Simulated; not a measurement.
Starting geometry of a relaxation: [WHF4]+, start shape: square pyramidal, H at the apex, trans F/F, F/F.

```xyz
6

W      0.0000     0.0000    -0.0174
H      0.0000     0.0000     1.8389
F      2.0604     0.0000    -0.4554
F      0.0000     2.0604    -0.4554
F     -2.0604     0.0000    -0.4554
F      0.0000    -2.0604    -0.4554
```
Charge +1, spin multiplicity 1.

Q: Describe the outcome of relaxing it with B3LYP (VWN5)/def2-TZVP with def2 ECPs, restricted.

A: After 8 energy evaluations the energy has fallen by 489.7 kJ/mol and the intended bonds are there, in a shape that is square pyramidal, H at the apex, trans F/F, F/F. The end point (C4v): first-order saddle, 105i cm⁻¹. The lowest imaginary mode moves mainly F4, F3, F6, F5. The symmetry of the start probably held the run here.
Pushed off the saddle, the structure relaxes by a further 32.19 kJ/mol and now the bonds are those of the previous point, in a shape that is five-coordinate with largest angles of 159° and 129°, trans F/F (now against before: sorted bond angles differing by up to 27°). The end point (C2v): minimum.

Final geometry:
```xyz
6

W      0.0000     0.0000    -0.1332
H      0.0000     0.0000     1.5496
F      1.6146     0.0000    -0.9081
F      0.0000     1.7786     0.1998
F     -1.6146     0.0000    -0.9081
F      0.0000    -1.7786     0.1998
```

Spin–orbit coupling is left out, which matters for heavy atoms. Bonds are judged by distance (1.2 times the sum of covalent radii, 1.32 for bridging hydrogen, 1.5 where pieces are held stiffly; atoms across a flat four-ring of two O, N, S or halogen bridges, and doubly bridged s-block atoms, are not joined).
